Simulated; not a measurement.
Gas-phase electronic energies from the program, PBE0-D4/def2-TZVP geometries. CBS: MP2 limit from def2 TZ/QZ plus the TZ coupled-cluster correction, frozen cores. DFT in def2-TZVPP. HSE06 is defined as in plane-wave codes. For Se outer-core shells are correlated without core-valence functions, which leaves a few kJ/mol of doubt a bond. Scalar relativity is left out up to krypton. One conformer a species, not always the lowest.

Consider the cleavage of the B–Si bond: `FB(F)[Si](F)(F)F` + `C[SeH]` → `C[Se]B(F)F` + `F[SiH](F)F`.

`FB(F)[Si](F)(F)F`:

Cartesian coordinates in Å:
```
F 1.853 -1.137 -0.355
B 0.607 -1.043 0.047
F 0.026 -2.127 0.509
Si -0.405 0.711 -0.035
F -1.683 0.577 -0.950
F -0.885 1.147 1.403
F 0.487 1.871 -0.618
```

`C[SeH]`:

```xyz
6

C    -0.303   -0.087    0.446
Se    0.030    0.019   -1.471
H     0.329   -0.845    0.903
H    -1.348   -0.376    0.553
H    -0.148    0.882    0.915
H     1.441    0.406   -1.344
```

`C[Se]B(F)F`:

Z-matrix (Å, degrees):
```
C
Se 1 1.952
H 1 1.087 2 110.0
H 1 1.088 2 106.3 3 -118.9
H 1 1.087 2 110.0 3 122.1
B 2 1.932 1 98.2 3 -59.8
F 6 1.319 2 119.8 1 -179.9
F 6 1.321 2 122.2 1 0.1
```

`F[SiH](F)F`:

Cartesian coordinates in Å:
```
F -0.837 0.714 1.105
Si 0.034 -0.015 0.017
F 0.393 1.026 -1.106
F -0.837 -1.155 -0.629
H 1.247 -0.569 0.614
```

```csv
level,ΔE (kJ/mol),difference from CCSD(T)/CBS
LDA (SPW92),-89.6,5.7
PBE-D4,-85.2,10.1
BLYP-D4,-84.2,11.1
r2SCAN-D4,-95.5,-0.2
CAM-B3LYP-D4,-87.0,8.3
ωB97X-V,-87.4,7.9
r2SCAN,-95.5,-0.2
PBE0,-88.7,6.6
HSE06,-88.9,6.4
CAM-B3LYP,-86.7,8.6
HF/def2-TZVPP,-91.5,3.8
SCS-MP2/def2-TZVPP,-98.5,-3.2
CCSD(T)/def2-TZVPP,-93.8,1.5
HF/def2-QZVPP,-91.2,4.1
HF/CBS(def2),-91.1,4.2
MP2/CBS(def2),-104.7,-9.4
CCSD(T)/CBS,-95.3,0
```

Largest T1 diagnostic among the species: 0.013.

From PBE to PBE0 (25 % exact exchange), in def2-TZVPP and without D4, ΔE moves by −3.9 kJ/mol. Leaving LDA and LC-ωPBE aside and taking each functional with its dispersion term where it has one, the values, not all of them listed here, spread over 12.5 kJ/mol, from r2SCAN0-D4 to BLYP-D4. LDA lies −4.8 kJ/mol from PBE without D4.

CCSD(T)/CBS has its own doubt, a few kJ/mol and more with outer-core shells, so smaller differences from it don't rank the levels.

Wall-clock times of runs on species here (5 to 8 atoms): BLYP-D4/def2-TZVPP single point (4 runs), 1.1 to 1.6 s each; PBE0-D4/def2-TZVPP single point (4 runs), 1.4 to 2.3 s each; B3LYP-D4/def2-TZVPP single point (4 runs), 2 to 3.7 s each; r2SCAN-D4/def2-TZVPP single point (4 runs), 2.4 to 3.6 s each; PBE0-D4/def2-TZVP relaxation (4 runs), 9.5 to 24 s each; PBE0-D4/def2-TZVP vibrational analysis (4 runs), 37 s to 1.8 min each. They ran on 2 to 4 threads of Arm Neoverse V1 or Intel Xeon 6975P-C (where recorded). Some hosts were shared, so the times are rough. The program was a development build.
